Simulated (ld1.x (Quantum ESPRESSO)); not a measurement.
**polonium: ultrasoft pseudisation with PBEsol, scalar-relativistic reference atom.**

```
Element                 : Po (Z = 84)
Generator               : ld1.x (Quantum ESPRESSO) 7.5
Type                    : ultrasoft
Functional              : PBEsol
Relativity              : scalar-relativistic
Frozen core             : [Kr] 4d10 4f14
Valence charge          : 24
Reference configuration : 5s2 5p6 5d10 6s2 6p4
Partial waves           : 5s (bound): rcut 1.05, rcutus 1.25 bohr; 6s (bound): rcut 1.05, rcutus 1.25 bohr; 5p (bound): rcut 1.55, rcutus 1.70 bohr; 6p (bound): rcut 1.55, rcutus 1.70 bohr; 5d (bound): rcut 0.85, rcutus 1.20 bohr; 5d channel at -0.5 Ry: rcut 0.85, rcutus 1.20 bohr
Local potential         : all-electron potential smoothed inside 1.40 bohr (lloc = -1)
Core correction         : a·sin(br)/r model core, default radius (core density twice the valence density)
Augmentation charge     : PSQ, inside the norm-conserving radii
```

All-electron outer shells of the reference configuration (PBEsol, scalar-relativistic, ld1.x):

```csv
shell,level (eV),outermost node (bohr),outermost maximum (bohr)
4d,-458.73,0.18,0.38
4f,-173.17,–,0.34
5s,-171.91,0.43,0.76
5p,-106.14,0.47,0.83
5d,-33.20,0.50,0.99
6s,-16.97,0.96,1.79
6p,-5.65,1.11,2.30
```

Q: Is the overlap operator S = 1 + Σ q|β⟩⟨β| positive definite (Bessel basis up to 400 Ry)?

A: No: its lowest eigenvalue is -702.665, in the s channel, so the generalised eigenproblem breaks down once the basis is large enough.

Q: Tests: 5s2 5p6 5d10 6s2 6p3; 5s2 5p6 5d10 6s2 6p2; 5s2 5p6 5d10 6s2 6p1; 5s1 5p6 5d10 6s2 6p4; 5s2 5p6 5d9 6s2 6p5; 5s2 5p6 5d10 6s1 6p4; 5s2 5p6 5d10 6s2 6p0. Which has the largest error in its energy relative to the reference configuration, and how large is it?

A: 5s2 5p6 5d10 6s2 6p0, with -222 meV (all-electron minus pseudo) on +86.48 eV.

The ghost test of this file was not conclusive. Its overlap operator is not positive definite in a basis up to 400 Ry (lowest eigenvalue s -702.66), so the file is unfit for use: the generalised eigenproblem breaks down once the basis is large enough, and its test numbers describe a broken file.

Cost: the run behind this took 2.6 s on one thread (processor not recorded).
